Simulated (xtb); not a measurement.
xtb input (GFN-FF):

```bash
xtb mol.xyz --gfnff --opt tight --chrg 2 --uhf 0
```
mol.xyz:
```
3

Sn     0.00019442    -0.00062559    -0.09401605
H      0.38164480     0.04040989     2.35103559
H     -0.39136591    -0.00913060     2.34976667
```

End of the output:

```
         :::::::::::::::::::::::::::::::::::::::::::::::::::::
         ::                     SUMMARY                     ::
         :::::::::::::::::::::::::::::::::::::::::::::::::::::
         :: total energy               3.102465177285 Eh    ::
         :: gradient norm              0.000073701357 Eh/a0 ::
         ::.................................................::
         :: bond energy               -0.174557974079 Eh    ::
         :: angle energy               0.000000000000 Eh    ::
         :: torsion energy             0.000000000000 Eh    ::
         :: repulsion energy           0.010790317597 Eh    ::
         :: electrostat energy         3.266703221017 Eh    ::
         :: dispersion energy         -0.000470387251 Eh    ::
         :: HB energy                  0.000000000000 Eh    ::
         :: XB energy                  0.000000000000 Eh    ::
         :: bonded atm energy          0.000000000000 Eh    ::
         :: external energy            0.000000000000 Eh    ::
         :: add. restraining           0.000000000000 Eh    ::
         :: total charge               2.000000000000 e     ::
         :::::::::::::::::::::::::::::::::::::::::::::::::::::

           -------------------------------------------------
          |                Property Printout                |
           -------------------------------------------------

molecular dipole:
                 x           y           z       tot (Debye)
 q only:        0.005      -0.017      -2.496       6.344
           -------------------------------------------------
          |                Geometry Summary                 |
           -------------------------------------------------

      molecular mass/u    :      120.7259941
   center of mass at/Å    :        0.0012505      -0.0040280      -0.6053343
  moments of inertia/u·Å² :        0.3054726E+00   0.2150765E+02   0.2181313E+02
rotational constants/cm⁻¹ :        0.5518541E+02   0.7837969E+00   0.7728205E+00

 * 1 selected distances

     #   Z          #   Z                                           value/Å
     2   1 H        3   1 H                                       0.7785449 (max)

 * 1 distinct bonds (by element types)

   Z      Z             #   av. dist./Å        max./Å        min./Å
   1 H    1 H           1     0.7785449     0.7785449     0.7785449

optimized geometry written to: xtbopt.xyz

           -------------------------------------------------
          | TOTAL ENERGY                3.102465177285 Eh   |
          | GRADIENT NORM               0.000073701357 Eh/α |
           -------------------------------------------------
########################################################################
[WARNING] Runtime exception occurred
-1- gfnff_setup: Could not read topology file.
########################################################################

------------------------------------------------------------------------
------------------------------------------------------------------------
 total:
 SCF:
 ANC optimizer:
```
